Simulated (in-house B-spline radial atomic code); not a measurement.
RPA and G0W0 for Cm³⁺, [Rn] 5f7, highest spin, as one setting changes: the highest l of the empty states. Start: r2SCAN. A dash marks a level of low quasi-particle weight. Computed with an all-electron radial atomic-structure program (B-spline basis): all electrons, scalar-relativistic (spin-free one-electron X2C), finite nucleus, each spin shell either full or empty, empty states to the listed l with an (l + 1/2)⁻⁴ tail; G0W0 by contour deformation at full frequency.

Without the two-electron picture change, the correlation of inner shells comes somewhat too large for so heavy an element.

```json
{"highest l of the empty states": "5", "RPA summed (Eh)": "-7.3406", "RPA extrapolated (Eh)": "-8.745", "G0W0 level (eV)": "5f up -39.34"}
{"highest l of the empty states": "6", "RPA summed (Eh)": "-7.8611", "RPA extrapolated (Eh)": "-8.7549", "G0W0 level (eV)": "5f up -39.48"}
{"highest l of the empty states": "7", "RPA summed (Eh)": "-8.1417", "RPA extrapolated (Eh)": "-8.7153", "G0W0 level (eV)": "5f up -39.44"}
{"highest l of the empty states": "8", "RPA summed (Eh)": "?", "RPA extrapolated (Eh)": "?", "G0W0 level (eV)": "?"}
{"highest l of the empty states": "9", "RPA summed (Eh)": "?", "RPA extrapolated (Eh)": "?", "G0W0 level (eV)": "?"}
{"highest l of the empty states": "10", "RPA summed (Eh)": "-8.457", "RPA extrapolated (Eh)": "-8.6357", "G0W0 level (eV)": "5f up -39.43"}
{"highest l of the empty states": "11", "RPA summed (Eh)": "-8.4947", "RPA extrapolated (Eh)": "-8.6217", "G0W0 level (eV)": "5f up -39.42"}
```

Task: What belongs in the row for 9?

Result: RPA summed (Eh): -8.398; RPA extrapolated (Eh): -8.6553; G0W0 level (eV): 5f up -39.43.

Task: What belongs in the row for 8?

Result: RPA summed (Eh): -8.3028; RPA extrapolated (Eh): -8.6849; G0W0 level (eV): 5f up -39.45.

Cost: 7 timed runs behind this needed 10 to 19 s of wall time each (median 14 s), on one thread (processor not recorded).
